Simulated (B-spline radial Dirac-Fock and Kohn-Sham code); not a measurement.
Core and valence levels of Pu⁷⁹⁺

System: Pu⁷⁹⁺, 1s2 2s2 2p6 3s2 3p3; nuclear rms radius 5.8948 fm (A = 244).

Calculated with a radial B-spline solver, using Dirac-Fock (average of configuration) total-energy differences with a finite nucleus, the Breit interaction including its frequency dependence, and self-energy and vacuum-polarisation corrections. No correlation. Energies are counted from the vacuum level. Not every subshell is listed.

All terms are in eV, carry their sign (relaxation lowers the binding energy) and add up to the binding energy; ⟨r⟩ is the mean radius of the orbital in the initial state.

```
  subshell  −ε (Koopmans)  relaxation    Gaunt  retardation      QED  binding energy  ⟨r⟩ (bohr)
    K (1s)       130238.9      -36.85  -561.30        51.70  -277.57        129414.9       0.013
   L1 (2s)        30503.4       -6.93   -67.84         4.92   -47.86         30385.7       0.054
L3 (2p3/2)        25379.7       -7.00   -67.71        16.04    -6.90         25314.2       0.054
   M1 (3s)        12196.3       -0.74   -17.61         1.89   -12.96         12166.9       0.134
 M2,3 (3p)        11144.6       -0.76   -21.13         4.31    -2.24         11124.8       0.140
```

For the deepest level, K (1s), the Breit terms make up -0.394 % of the binding energy, QED -0.214 % and orbital relaxation -0.028 %.

Going to the tabulated ground configuration of the next ion removes an electron from M2,3 (3p), computed at 11124.8 eV. NIST lists 10730 ± 140 eV as the ionisation energy of this species (theoretical), -394.75 eV from the computed value. Where a p, d or f shell is open in either ion the computed value averages over both j values and all terms, while the table refers to the lowest levels; that difference holds spin-orbit splitting (largest in heavy or highly charged ions), term energies where several electrons share open shells, and correlation, and it can reach 10 % or more.
